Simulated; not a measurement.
Values are calculated unless marked as measured or tabulated.
Kinetic energies: the exact non-interacting value of the Kohn-Sham orbitals and orbital-free approximations, as 100 (|E| - |E exact|)/|E exact|, negative where the magnitude is too small. Species: He+ 1s1; Br34+ 1s1; Ce4+ [Xe]; Eu2+ [Xe] 4f7. Level of theory: non-relativistic Kohn-Sham, exchange-only PBE, spin-polarised, spherical densities, point nucleus (a radial shooting solver on a logarithmic mesh with Libxc functionals). Every spin shell is full or empty, so the densities are truly spherical. Functionals are evaluated on that one density, not self-consistently.

| functional | He+ | Br34+ | Ce4+ | Eu2+ |
|---|---|---|---|---|
| exact (hartree) | 1.98771 | 612.271 | 8563.34 | 10422.4 |
| Thomas-Fermi | -8.68 | -8.23 | -5.12 | -5.02 |
| von Weizsacker | 0.00 | 0.00 | -60.37 | -61.50 |
| TF + vW | +91.32 | +91.77 | +34.50 | +33.48 |
| TF + vW/9 | +2.43 | +2.88 | -0.72 | -0.74 |
| TF + vW/5 | +11.32 | +11.77 | +2.80 | +2.68 |
| LC94 | +1.96 | +2.36 | +0.01 | -0.01 |
| APBEK | +1.82 | +2.20 | +0.06 | +0.03 |
| revAPBEK | +2.71 | +3.09 | +0.22 | +0.19 |
| Perdew 92 | +2.45 | +2.90 | -0.71 | -0.73 |
| Pearson | -2.61 | -2.22 | -0.93 | -0.93 |
| LKT | +62.12 | +62.78 | +18.10 | +17.48 |
| PG1 | +54.74 | +55.48 | +14.17 | +13.66 |
| DePristo-Kress | +2.46 | +3.08 | -0.17 | -0.20 |
| Ernzerhof | +6.21 | +6.85 | -0.47 | -0.50 |

Time and hardware: 4 timed runs behind this took 0.05 to 0.28 s of wall time each, on one thread (processor not recorded).
